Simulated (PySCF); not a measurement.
Molecule: SMILES [NH3]->[Zn+2](<-[NH3])(<-[NH3])<-[NH3], [H12N4Zn]2+.

Atoms are numbered as in `[NH3:1]->[Zn+2:2](<-[NH3:3])(<-[NH3:4])<-[NH3:5]`. Each H is labelled by its parent atom.

Geometry PBE0-D3(BJ)/def2-SVP throughout; GIAO in PySCF, gas phase, one conformer, non-relativistic; equivalent atoms averaged; basis pcSseg-1.

(1) How do the absolute shieldings σ depend on the functional? (ppm; last column core-seconds on 1 thread of an Arm Neoverse V1, shared host)

(2) Which nucleus moves most, in ppm?

Answers

(1) 
```
functional                    kind  N1/N3/N4/N5     Zn2  H(N1)/H(N3)/H(N4)/H(N5)  core-s
      WP04           global hybrid        237.5  1667.3                    28.85      24
     B97-2           global hybrid        250.0  1596.0                    28.89      24
 BHandHLYP           global hybrid        253.8  1638.3                    28.82      24
 CAM-B3LYP  range-separated hybrid        252.7  1567.5                    28.79      33
   wB97X-D  range-separated hybrid        251.8  1576.0                    28.85      34
   LC-wPBE  range-separated hybrid        256.7  1569.1                    28.77      44
```

(2) Zn2 (Zn bonded to 4 N): from 1567.5 ppm with CAM-B3LYP to 1667.3 ppm with WP04. The smallest spread is 0.11 ppm, at H(N1)/H(N3)/H(N4)/H(N5).
